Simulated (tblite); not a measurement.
C4H12PSi (charge -1).
Z-matrix (Å and degrees, GFN2-xTB geometry), rows numbered from 1:
```
C 
Si  1  1.9169
C   2  1.9124  1  108.48
C   2  1.9272  1  105.11  3   114.03
C   2  1.8938  1  112.55  3  -123.26
P   5  1.8815  2  110.89  1    65.01
H   1  1.0880  2  112.23  3   -51.25
H   1  1.0872  2  111.48  3  -172.40
H   1  1.0848  2  109.25  3    68.71
H   3  1.0871  2  111.84  1   156.18
H   3  1.0852  2  107.90  1   -85.25
H   3  1.0875  2  112.66  1    34.36
H   4  1.0860  2  110.67  1   -58.49
H   4  1.0857  2  111.70  1    61.36
H   4  1.0856  2  111.53  1  -178.28
H   5  1.0924  2  110.70  1  -178.49
H   5  1.0923  2  112.99  1   -57.96
H   6  1.3665  5   93.50  2   -68.04
```

All values are computed: GFN2-xTB (tblite) harmonic vibrations without scaling, gas phase. Errors from tens to a few hundred cm⁻¹ against measured bands are possible. Modes of hydrogen on phosphorus can be 10 to 20 % off. One conformer, not necessarily the lowest.

Harmonic wavenumbers (cm⁻¹): 45.7, 95.2, 97.1, 106.2, 114.5, 155.1, 165.9, 193.1, 195.9, 223.5, 268.2, 588.2, 636.4, 675.1, 697.2, 725.5, 747.5, 771.4, 783.7, 791.3, 832.0, 845.8, 878.6, 896.6, 1066.9, 1140.0, 1354.4, 1357.2, 1365.3, 1446.0, 1489.3, 1493.2, 1496.3, 1500.8, 1516.7, 1517.9, 2328.7, 2903.3, 2935.9, 3004.4, 3010.9, 3019.1, 3019.9, 3028.0, 3035.1, 3038.0, 3049.7, 3054.7.

A = 3036, B = 1269, C = 1260 MHz; mass 119.045 u (most abundant isotopes); point group C1, symmetry number 1.

Zero-point energy?

½Σν̃ = 31851 cm⁻¹ = 381.02 kJ/mol.

What is S at 298.15 K and 1 bar for an ideal gas of classical rigid rotors and harmonic oscillators?

Translation 168.46, rotation 119.60, vibration 147.33: S = 435.4 J/(mol K).

And Cp and H(298.15 K) − H(0)?

Cp = 166.07 J/(mol K), of which vibrations give 132.81 (their classical limit is 48 R = 399.1); H(298.15 K) − H(0) = 32.20 kJ/mol without the zero-point energy, 22.28 from vibrations.

Blend soft modes into free rotors: weight 1/[1 + (100 cm⁻¹/ν̃)⁴] for the oscillator and the rest for a rotor with moment μB/(μ + B), μ = h/(8π²ν), B = 10⁻⁴⁴ kg m². What vibrational entropy results?

137.15 J/(mol K) in place of 147.33, which changes −T·S at 298.15 K by +3.04 kJ/mol.

What must be added to the electronic energy to get the Gibbs energy at 298.15 K and 1 bar?

ZPE + [H(298.15 K) − H(0)] − T·S = 381.02 + 32.20 − 129.81 = 283.41 kJ/mol.

Hindered rotation and anharmonicity are outside this model. Other conformers, if any are populated, would add a mixing term that is left out. The structure is chiral; the term R ln 2 for an equal mix with its mirror image is left out.

Timing: the GFN2-xTB harmonic vibrations run behind this (18 atoms in its input) took 0.7 s (wall time) on one thread of Arm Neoverse V1. The host was shared with other jobs, which can slow a run.
